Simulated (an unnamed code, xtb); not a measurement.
# C2H9NSSi: which of two isomers lies lower

Structure X is `CCN[SiH2]S`, a singlet and structure Y is `CN[SiH2]SC`, a singlet. Both are isolated molecules in the gas phase, relaxed with B3LYP-D3(BJ)/def2-SVP; each stands in its lowest conformer found.

X (Å):

```json
{"atom": "C", "x (Å)": "-0.0127", "y (Å)": "-2.2687", "z (Å)": "-1.7249"}
{"atom": "C", "x (Å)": "0.6198", "y (Å)": "-1.1205", "z (Å)": "-0.9369"}
{"atom": "N", "x (Å)": "-0.1142", "y (Å)": "0.1347", "z (Å)": "-1.0140"}
{"atom": "S", "x (Å)": "-0.2862", "y (Å)": "3.3203", "z (Å)": "-1.2303"}
{"atom": "Si", "x (Å)": "0.1688", "y (Å)": "1.4142", "z (Å)": "-2.1379"}
{"atom": "H", "x (Å)": "-1.0378", "y (Å)": "-2.4705", "z (Å)": "-1.3721"}
{"atom": "H", "x (Å)": "0.5712", "y (Å)": "-3.1975", "z (Å)": "-1.6147"}
{"atom": "H", "x (Å)": "-0.0712", "y (Å)": "-2.0232", "z (Å)": "-2.7976"}
{"atom": "H", "x (Å)": "1.6436", "y (Å)": "-0.9417", "z (Å)": "-1.3073"}
{"atom": "H", "x (Å)": "0.7305", "y (Å)": "-1.4175", "z (Å)": "0.1222"}
{"atom": "H", "x (Å)": "-1.0037", "y (Å)": "0.1232", "z (Å)": "-0.5219"}
{"atom": "H", "x (Å)": "1.5928", "y (Å)": "1.2672", "z (Å)": "-2.5528"}
{"atom": "H", "x (Å)": "-0.6894", "y (Å)": "1.4576", "z (Å)": "-3.3604"}
{"atom": "H", "x (Å)": "0.5189", "y (Å)": "3.1282", "z (Å)": "-0.1591"}
```

Y (Å):

```yaml
atoms:
  - { symbol: C, position_ang: [-1.2711, 0.9174, -0.7784] }
  - { symbol: C, position_ang: [2.3347, -0.6442, 0.1869] }
  - { symbol: N, position_ang: [-0.7257, -0.2918, -1.3680] }
  - { symbol: S, position_ang: [0.9460, -1.4219, 1.1085] }
  - { symbol: Si, position_ang: [-0.4160, -1.7669, -0.5221] }
  - { symbol: H, position_ang: [-2.3696, 1.0069, -0.8876] }
  - { symbol: H, position_ang: [-0.8156, 1.8223, -1.2167] }
  - { symbol: H, position_ang: [-1.0420, 0.9321, 0.2989] }
  - { symbol: H, position_ang: [-0.7382, -0.3163, -2.3825] }
  - { symbol: H, position_ang: [0.1170, -2.6971, -1.5588] }
  - { symbol: H, position_ang: [-1.5869, -2.3864, 0.1683] }
  - { symbol: H, position_ang: [2.9532, -1.4072, -0.3075] }
  - { symbol: H, position_ang: [2.9487, -0.0999, 0.9169] }
  - { symbol: H, position_ang: [1.9474, 0.0612, -0.5613] }
```

Runs give these differences E(Y) − E(X): GFN2-xTB +10.0 kcal/mol; HF/STO-3G −0.2 kcal/mol (at GFN2-xTB geometries); r2SCAN-D4/def2-SVP +4.9 kcal/mol (at GFN2-xTB geometries).

Estimate which is lower in electronic energy at CCSD(T)/def2-SVP + ΔMP2/def2-TZVPP, and by roughly how much.

The CCSD(T)/def2-SVP + ΔMP2/def2-TZVPP calculation puts structure X lower, by 4.7 kcal/mol.

Level by level:

```csv
level,geometry,E(Y) − E(X) (kcal/mol),departure from the last row (kcal/mol),"job, with rough time for the two"
GFN2-xTB,GFN2-xTB,+10.0,+5.3,optimisation
HF/STO-3G,GFN2-xTB,−0.2,−4.9,"single point, 0.28 s"
r2SCAN-D4/def2-SVP,GFN2-xTB,+4.9,+0.2,"single point, 2.4 s"
B3LYP-D3(BJ)/def2-SVP,B3LYP-D3(BJ)/def2-SVP,+4.8,+0.1,"optimisation, 48 s"
HF/def2-SVP,B3LYP-D3(BJ)/def2-SVP,+6.8,+2.1,part of the CCSD(T) run
MP2/def2-SVP,B3LYP-D3(BJ)/def2-SVP,+6.4,+1.7,part of the CCSD(T) run
CCSD(T)/def2-SVP,B3LYP-D3(BJ)/def2-SVP,+6.6,+1.9,single point
CCSD(T)/def2-SVP + ΔMP2/def2-TZVPP,B3LYP-D3(BJ)/def2-SVP,+4.7,,"single point, 23 s"
```

As drawn, Y has 1 C–S, 1 C–H in place of 1 C–C, 1 S–H.

HF/STO-3G finds them nearly level. The largest departure from CCSD(T)/def2-SVP + ΔMP2/def2-TZVPP is that of GFN2-xTB, 5.3 kcal/mol. The last row adds to CCSD(T) the change of the MP2 difference between the two basis sets, here −1.9 kcal/mol.

With thermal terms from frequencies at re-optimised GFN2-xTB minima (ideal gas, soft modes damped towards free rotors, one conformer each, 298.15 K, 1 atm): on the last row, ΔE + ΔZPE = +5.5, ΔH = +5.7, ΔG = +5.3 kcal/mol.

The correlated steps freeze 13 core orbitals. Codes used: unnamed code, xtb 6.7.1; the last row on 2 threads of Intel(R) Xeon(R) 6975P-C (Granite Rapids) on a shared host.
